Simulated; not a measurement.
C9H25N3Si⁺, that is SiH(NMeEt)3 with one electron fewer. The state is a doublet with charge 1. Geometry PBE-D4/def2-SVP, that of the neutral singlet; atoms count from 1.

Cartesian coordinates in Å:
```
Si 0.202 0.158 0.018
H 1.372 1.110 0.094
N -0.707 0.294 1.505
C -2.153 0.275 1.567
C -0.002 0.356 2.779
C -0.107 1.708 3.496
H -2.543 -0.616 2.121
H -2.578 1.178 2.064
H -2.568 0.242 0.540
H -0.371 -0.456 3.457
H 1.071 0.122 2.596
H 0.450 1.692 4.456
H 0.312 2.518 2.864
H -1.160 1.970 3.729
N 0.809 -1.468 -0.185
C 0.303 -2.617 0.536
C 1.863 -1.725 -1.158
C 3.222 -2.080 -0.542
H -0.147 -3.381 -0.146
H 1.089 -3.138 1.133
H -0.484 -2.293 1.246
H 1.544 -2.540 -1.856
H 1.976 -0.819 -1.795
H 3.981 -2.260 -1.332
H 3.584 -1.256 0.107
H 3.166 -3.000 0.077
N -0.788 0.606 -1.351
C -1.393 -0.347 -2.257
C -1.094 2.011 -1.586
C -0.428 2.604 -2.835
H -2.510 -0.307 -2.229
H -1.088 -0.192 -3.319
H -1.084 -1.374 -1.976
H -2.203 2.152 -1.651
H -0.775 2.591 -0.691
H -0.697 3.673 -2.957
H 0.677 2.530 -2.760
H -0.742 2.076 -3.759
```

**Question.** Estimate the Mulliken populations of the heavy atoms from the PBE0/def2-SVP orbitals of the program.

**Answer.** 
```csv
atom,charge (e),spin (α − β)
Si1,0.74,-0.09
N3,-0.49,0.29
C4,0.03,-0.02
C5,0.01,-0.02
C6,-0.10,0.02
N15,-0.49,0.29
C16,0.03,-0.02
C17,0.01,-0.02
C18,-0.10,0.02
N27,-0.49,0.29
C28,0.03,-0.02
C29,0.01,-0.02
C30,-0.10,0.02
```
Mulliken values and Mayer orders depend strongly on the basis.

**Question.** Where does the spin sit?

**Answer.** Summed by element: Si -0.09, H 0.28, N 0.87, C -0.06, of 1 unpaired in all. Largest on single atoms: N3 0.29, N15 0.29, N27 0.29.

**Question.** And the Mayer bond orders between bonded heavy atoms (over 0.3)?

**Answer.** Si1–N3 1.01 (1.75 Å); Si1–N15 1.01 (1.75 Å); Si1–N27 1.01 (1.75 Å); N3–C4 0.96 (1.45 Å); N3–C5 0.94 (1.46 Å); C5–C6 1.08 (1.53 Å); N15–C16 0.96 (1.45 Å); N15–C17 0.94 (1.46 Å); C17–C18 1.08 (1.53 Å); N27–C28 0.96 (1.45 Å); N27–C29 0.94 (1.46 Å); C29–C30 1.08 (1.53 Å).
